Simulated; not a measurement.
Es81+, 18 electrons, occupied as [Ar]. All-electron calculation, scalar-relativistic Kohn-Sham, SCAN, spin-polarised, spherical densities, finite nucleus; meta-GGA in the generalised Kohn-Sham scheme; Fermi nuclear charge, rms radius 5.85 fm (estimated from 0.836 A^(1/3) + 0.57 fm). Program: a radial shooting solver on a logarithmic mesh with Libxc functionals.

Unscreened Slater integrals over Kohn-Sham orbitals (eV). They are taken over the spin-up orbitals.

F0(3p,3p): 189.99
F2(3p,3p): 94.214
F0(3p,3s): 192.05
G1(3p,3s): 124.86
F0(3p,2p): 252.08
F2(3p,2p): 65.307
G0(3p,2p): 26.695
G2(3p,2p): 29.490
F0(3p,2s): 248.37
G1(3p,2s): 21.561
F0(3s,3s): 194.67
F0(3s,2p): 253.45
G1(3s,2p): 27.378
F0(3s,2s): 251.65
G0(3s,2s): 22.389
F0(2p,2p): 514.58
F2(2p,2p): 240.99
F0(2p,2s): 496.10
G1(2p,2s): 291.14
F0(2s,2s): 486.69

Timing: the run behind this took 0.18 s on one thread (processor not recorded).
